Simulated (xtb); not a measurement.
xtb input (GFN2-xTB):

```bash
xtb mol.xyz --gfn 2 --ohess tight --chrg 1 --uhf 0
```
mol.xyz:
```
4

Si    -0.04547869     0.02443030     0.48256039
F     -1.25557141    -0.88930566    -0.05154149
Cl    -0.35615662     1.85434730    -0.19195626
Cl     1.58348310    -0.98070103    -0.19256365
```

Output:

```
           -------------------------------------------------
          |                Calculation Setup                |
           -------------------------------------------------

           -------------------------------------------------
          |                 G F N 2 - x T B                 |
           -------------------------------------------------

        Reference                      10.1021/acs.jctc.8b01176
      * Hamiltonian:
        H0-scaling (s, p, d)           1.850000    2.230000    2.230000
        zeta-weighting                 0.500000
      * Dispersion:
        s8                             2.700000
        a1                             0.520000
        a2                             5.000000
        s9                             5.000000
      * Repulsion:
        kExp                           1.500000    1.000000
        rExp                           1.000000
      * Coulomb:
        alpha                          2.000000
        third order                    shell-resolved
        anisotropic                    true
        a3                             3.000000
        a5                             4.000000
        cn-shift                       1.200000
        cn-exp                         4.000000
        max-rad                        5.000000

          ...................................................
          :                      SETUP                      :
          :.................................................:
          :  # basis functions                  34          :
          :  # atomic orbitals                  31          :
          :  # shells                           11          :
          :  # electrons                        24          :
          :  max. iterations                   250          :
          :  Hamiltonian                  GFN2-xTB          :
          :  restarted?                      false          :
          :  GBSA solvation                  false          :
          :  PC potential                    false          :
          :  electronic temp.          300.0000000     K    :
          :  accuracy                    1.0000000          :
          :  -> integral cutoff          0.2500000E+02      :
          :  -> integral neglect         0.1000000E-07      :
          :  -> SCF convergence          0.1000000E-05 Eh   :
          :  -> wf. convergence          0.1000000E-03 e    :
          :  Broyden damping             0.4000000          :
          :  net charge                          1          :
          :  unpaired electrons                  0          :
          ...................................................

 iter      E             dE          RMSdq      gap      omega  full diag
   1    -15.1714625 -0.151715E+02  0.135E+01    2.95       0.0  T
   2    -15.2003855 -0.289230E-01  0.869E+00    2.59       1.0  T
   3    -15.2026118 -0.222633E-02  0.198E+00    2.84       1.0  T
   4    -15.1996146  0.299726E-02  0.199E+00    2.37       1.0  T
   5    -15.2077580 -0.814338E-02  0.711E-01    2.74       1.0  T
   6    -15.2081190 -0.361057E-03  0.287E-01    2.67       1.0  T
[...]
 q only:       -0.046      -4.177       3.163       0.017       0.014      -3.117
  q+dip:       -0.421      -7.564       5.346       0.057       0.043      -4.924
   full:       -1.459      -6.435       3.461       0.190       0.133      -2.002

           -------------------------------------------------
          |                Geometry Summary                 |
           -------------------------------------------------

      molecular mass/u    :      117.9897770
   center of mass at/Å    :        0.1519347       0.1202948       0.0011331
  moments of inertia/u·Å² :        0.7617807E+02   0.2279379E+03   0.3041159E+03
rotational constants/cm⁻¹ :        0.2212925E+00   0.7395713E-01   0.5543160E-01

 * 3 selected distances

     #   Z          #   Z                                           value/Å
     1  14 Si       2   9 F                                       1.5792806 (min)
     1  14 Si       3  17 Cl                                      1.9121908 (max)
     1  14 Si       4  17 Cl                                      1.9117394

 * 2 distinct bonds (by element types)

   Z      Z             #   av. dist./Å        max./Å        min./Å
   9 F   14 Si          1     1.5792806     1.5792806     1.5792806
  14 Si  17 Cl          2     1.9119651     1.9121908     1.9117394

           -------------------------------------------------
          |               Frequency Printout                |
           -------------------------------------------------
 projected vibrational frequencies (cm⁻¹)
eigval :       -0.00    -0.00    -0.00    -0.00     0.00     0.00
eigval :      154.13   205.55   268.64   513.59   822.21   925.68
 reduced masses (amu)
   1: 34.87   2: 31.95   3: 32.74   4: 20.10   5: 30.71   6: 33.81   7: 30.80   8: 24.19
   9: 28.29  10: 33.09  11: 30.37  12: 23.05
 IR intensities (km·mol⁻¹)
   1:  4.88   2:  6.97   3:  6.39   4:  0.07   5:  3.60   6:  5.46   7:  4.81   8: 64.28
   9: 17.29  10:  0.35  11: 82.04  12:175.97
 Raman intensities (Ä⁴*amu⁻¹)
   1:  0.00   2:  0.00   3:  0.00   4:  0.00   5:  0.00   6:  0.00   7:  0.00   8:  0.00
   9:  0.00  10:  0.00  11:  0.00  12:  0.00
 output can be read by thermo (or use thermo option).
 writing <g98.out> molden fake output.
 recommended (thermochemical) frequency scaling factor: 1.0
           -------------------------------------------------
          |             Thermodynamic Functions             |
           -------------------------------------------------

c2v symmetry found (for desy threshold:  0.10E+00) used in thermo

          ...................................................
Note: The following floating-point exceptions are signalling: IEEE_UNDERFLOW_FLAG IEEE_DENORMAL
normal termination of xtb
          :                      SETUP                      :
          :.................................................:
          :  # frequencies                           6      :
          :  # imaginary freq.                       0      :
          :  linear?                             false      :
          :  only rotor calc.                    false      :
          :  symmetry                              c2v      :
          :  rotational number                       2      :
          :  scaling factor                  1.0000000      :
          :  rotor cutoff                   50.0000000 cm⁻¹ :
          :  imag. cutoff                  -20.0000000 cm⁻¹ :
          :.................................................:

    mode    ω/cm⁻¹     T·S(HO)/kcal·mol⁻¹    T·S(FR)/kcal·mol⁻¹   T·S(vib)
   ------------------------------------------------------------------------
       1    154.13    -0.78132 ( 98.90%)    -0.72288 (  1.10%)    -0.78068
       2    205.55    -0.62099 ( 99.65%)    -0.63764 (  0.35%)    -0.62105
       3    268.64    -0.47852 ( 99.88%)    -0.55838 (  0.12%)    -0.47861
   ------------------------------------------------------------------------

   temp. (K)  partition function   enthalpy   heat capacity  entropy
                                   cal/mol     cal/K/mol   cal/K/mol   J/K/mol
 298.15  VIB   4.69                 1245.370      7.748      7.248
         ROT  0.878E+05              888.752      2.981     25.601
         INT  0.412E+06             2134.122     10.729     32.849
         TR   0.124E+28             1481.254      4.968     40.193
         TOT                        3615.3761    15.6970    73.0417   305.6066

       T/K    H(0)-H(T)+PV         H(T)/Eh          T*S/Eh         G(T)/Eh
   ------------------------------------------------------------------------
    298.15    0.576147E-02    0.123449E-01    0.347045E-01   -0.223595E-01
   ------------------------------------------------------------------------

         :::::::::::::::::::::::::::::::::::::::::::::::::::::
         ::                  THERMODYNAMIC                  ::
         :::::::::::::::::::::::::::::::::::::::::::::::::::::
         :: total free energy         -15.245818510565 Eh   ::
         ::.................................................::
         :: total energy              -15.223458961208 Eh   ::
         :: zero point energy           0.006583465534 Eh   ::
         :: G(RRHO) w/o ZPVE           -0.028943014891 Eh   ::
         :: G(RRHO) contrib.           -0.022359549357 Eh   ::
         :::::::::::::::::::::::::::::::::::::::::::::::::::::

optimized geometry written to: xtbopt.xyz

           -------------------------------------------------
          | TOTAL ENERGY              -15.223458961208 Eh   |
          | TOTAL ENTHALPY            -15.211114027091 Eh   |
          | TOTAL FREE ENERGY         -15.245818510565 Eh   |
          | GRADIENT NORM               0.000343848314 Eh/α |
          | HOMO-LUMO GAP               5.254602402311 eV   |
           -------------------------------------------------

------------------------------------------------------------------------
------------------------------------------------------------------------
 total:
 SCF:
 ANC optimizer:
 analytical hessian:
```
